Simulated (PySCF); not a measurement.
Isomers of C5H6O2, one GFN2-xTB conformer each. Single-point energies are computed at PBE0/pcSseg-1 (PySCF, gas phase, no added dispersion term), electronic only.

Task: Rank them by PBE0/pcSseg-1 energy, lowest first (kJ/mol).
A. `[CH2:1]=[C:2]=[CH:3][C:4](=[O:5])[O:6][CH3:7]` with C2–C3–C4–O5 -1°, C3–C4–O6–C7 180° (methyl buta-2,3-dienoate)
B. `[CH2:1]=[CH:2][O:3][C:4](=[O:5])[CH:6]=[CH2:7]` with C1–C2–O3–C4 180°, C2–O3–C4–O5 0°, O3–C4–C6–C7 180°
C. `[CH2:1]=[CH:2][C@H:3]1[O:4][CH2:5][C:6]1=[O:7]` with C1–C2–C3–O4 1°
D. `[CH2:1]=[CH:2][C:3](=[O:4])[CH2:5][CH:6]=[O:7]` with C1–C2–C3–O4 7°, C2–C3–C5–C6 -73°, C3–C5–C6–O7 88°

Result: B (0.0), D (10.3), A (42.9), C (85.8).

As drawn, the lowest has a C(=O)–O unit, which the highest lacks; the highest has a four-membered ring, which the lowest lacks. Neighbours about 10 kJ/mol apart or less (C=COC(=O)C=C and C=CC(=O)CC=O) can change places with a better method, another conformer or zero-point energy. GFN2-xTB itself gives, in the same order: 0.0, 39.7, 21.5, 51.9. Both levels put the same isomer lowest; measured from each level's own lowest isomer, the values differ by up to 33.9 kJ/mol (C=C[C@H]1OCC1=O: 51.9 against 85.8).

Task: Which frontier levels, dipoles and rotational constants go with these structures?

Result: 
```
         SMILES  HOMO (eV, PBE0/pcSseg-1)  LUMO (eV)  dipole (D)     A, B, C (MHz)
   C=COC(=O)C=C                     -7.45      -1.70        1.63  9284, 1441, 1247
   C=CC(=O)CC=O                     -7.59      -2.18        1.18  4468, 1923, 1467
   C=C=CC(=O)OC                     -7.91      -1.14        1.38  9862, 1368, 1220
C=C[C@H]1OCC1=O                     -7.36      -1.09        0.86  4549, 2367, 1794
```

Task: As an exercise, what shares would exp(−E/RT) give at 2000 K from these electronic energies alone (no entropy, no degeneracies)?

Result: RT = 16.629 kJ/mol: C=COC(=O)C=C 61.8 %, C=CC(=O)CC=O 33.2 %, C=C=CC(=O)OC 4.7 %, C=C[C@H]1OCC1=O 0.4 %.

Timing: 4 timed runs behind this (PBE0/pcSseg-1 NMR shielding; inputs of 13 atoms) took 12 to 16 s of wall time each, on one thread of Arm Neoverse V1 or Arm Neoverse V2. The hosts were shared, so the times are rough.
